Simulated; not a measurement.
The numbers below are computed, except where a source is named.
Isoelectronic series with 61 electrons, all held in the configuration [Xe] 4f5 6s2, which need not be the ground one along the series. Level of theory: scalar-relativistic Kohn-Sham, PBE, spin-polarised, spherical densities, finite nucleus; open shells are filled with parallel spins first (spin-orbit coupling, left out, can overturn this in heavy ions); Fermi nuclear charge, rms radius of each element as measured or else 0.836 A^(1/3) + 0.57 fm (a radial shooting solver on a logarithmic mesh with Libxc functionals). Total energies (hartree) and mean radii <r> (bohr):

| ion | E (hartree) | 4f up | 6s down |
|---|---|---|---|
| Pm | -10020.1236 | 1.042 | 4.464 |
| Dy5+ | -12147.4568 | 0.6723 | 2.448 |
| Lu10+ | -14518.8843 | 0.5383 | 1.839 |
| Os15+ | -17143.5473 | 0.4564 | 1.499 |
| Tl20+ | -20033.0970 | 0.3989 | 1.272 |
| Rn25+ | -23201.5009 | 0.3555 | 1.107 |
| Pa30+ | -26666.9603 | 0.3212 | 0.9794 |
| Cm35+ | -30449.9084 | 0.2932 | 0.8772 |
| Md40+ | -34577.1675 | 0.2699 | 0.7927 |
| Sg45+ | -39081.4408 | 0.2502 | 0.7213 |
| Rg50+ | -44003.9410 | 0.2332 | 0.6596 |
| Lv55+ | -49398.4281 | 0.2184 | 0.6056 |

Timing: 12 timed runs behind this took 0.27 to 0.3 s of wall time each (median 0.29 s), on one thread (processor not recorded).
